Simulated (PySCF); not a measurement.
CH$_{6}$BFO$_{2}$Si, singlet, geometry from GFN2-xTB.

Input for PySCF:
```python
from pyscf import gto, scf, dft

mol = gto.Mole()
mol.atom = '''
    B     0.069561    0.616383    0.161513
    F     0.485168    1.771289    0.716094
    O    -0.931188    0.623240   -0.728987
    C    -1.615223    1.788223   -1.151378
    H    -1.221700    2.682011   -0.665518
    H    -1.501014    1.876629   -2.233133
    H    -2.672082    1.670940   -0.905595
    O     0.682284   -0.495879    0.530158
    Si    0.722055   -2.104344    0.304234
    H    -0.582548   -2.672161    0.645804
    H     1.776512   -2.487706    1.237983
    H     1.060315   -2.380641   -1.092322
'''
mol.basis = 'def2-sv(p)'
mol.charge = 0
mol.spin = 0
mol.verbose = 4
mol.max_memory = 1800
mol.build()

mf = dft.RKS(mol)
mf.xc = 'pbe'
mf = mf.density_fit(auxbasis='def2-universal-jkfit')
mf.kernel()
```

Q: What nuclear repulsion energy does DF-PBE/def2-SV(P) run with PySCF give?

A: 295.3315 Eh

Q: Estimate the total energy that DF-PBE/def2-SV(P) returns for this input.

A: -605.6762 Eh

Q: What is the computed HOMO-LUMO gap (DF-PBE/def2-SV(P))?

A: 6.89 eV

Q: Predict the dipole moment from DF-PBE/def2-SV(P).

A: 1.57 D

Q: Estimate the HOMO energy that DF-PBE/def2-SV(P) returns for this input.

A: -7.08 eV

Q: What is the computed Mulliken (on the basis functions themselves) charges in atom order (DF-PBE/def2-SV(P))?

A: B1 0.03, F2 -0.11, O3 -0.19, C4 -0.11, H5 0.12, H6 0.12, H7 0.12, O8 -0.21, Si9 0.34, H10 -0.03, H11 -0.03, H12 -0.03
